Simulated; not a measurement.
Consider the formal hydrolysis of the Si–N bond: `CS[SiH](N)F` + H₂O → `CS[SiH](O)F` + NH₃.

Calculated with an electronic-structure code (gas phase, PBE0-D4/def2-TZVP geometries, no zero-point term in ΔE). CCSD(T)/CBS adds triple-zeta CCSD(T) − MP2 to the extrapolated MP2 energy (def2 sets, frozen cores). This one scheme is used for every species. Functionals use def2-TZVPP. B3LYP here is the variant with VWN-RPA as its local correlation; programs differ in this. One conformer a species, not always the lowest.

Problem. Is it downhill or uphill in electronic energy at CCSD(T)/CBS, and by how much? (Best estimate.)

Solution. The program gave: Downhill: ΔE = -39.6 kJ/mol.

Problem. What do these levels give: r2SCAN-D4, B3LYP-D4, ωB97X-V, B2PLYP, PBE, r2SCAN, SCS-MP2/def2-TZVPP, HF/def2-QZVPP, SCS-MP2/def2-QZVPP, HF/CBS(def2), MP2/CBS(def2), CCSD/CBS(def2)? (Estimate.)

Solution. Computed: r2SCAN-D4 -43.9, B3LYP-D4 -41.9, ωB97X-V -41.7, B2PLYP -44.3, PBE -40.9, r2SCAN -44.4, SCS-MP2/def2-TZVPP -43.5, HF/def2-QZVPP -48.1, SCS-MP2/def2-QZVPP -41.8, HF/CBS(def2) -48.1, MP2/CBS(def2) -38.6, CCSD/CBS(def2) -40.0 kJ/mol.

Largest T1 diagnostic among the species: 0.011.

In def2-TZVPP, CCSD(T) changes the Hartree–Fock value by +5.5 kJ/mol (the triples alone add +0.3 kJ/mol) and MP2 changes it by +6.5 kJ/mol.

Wall-clock times of runs on species here (3 to 11 atoms): PBE0-D4/def2-TZVPP single point (4 runs), 0.2 to 3.6 s each; CCSD(T)/def2-TZVPP single point (4 runs), 0.3 s to 3.3 min each. They ran on 2 to 4 threads of AMD EPYC 7R13 or Arm Neoverse V1 (where recorded). Some hosts were shared, and the program was a development build.
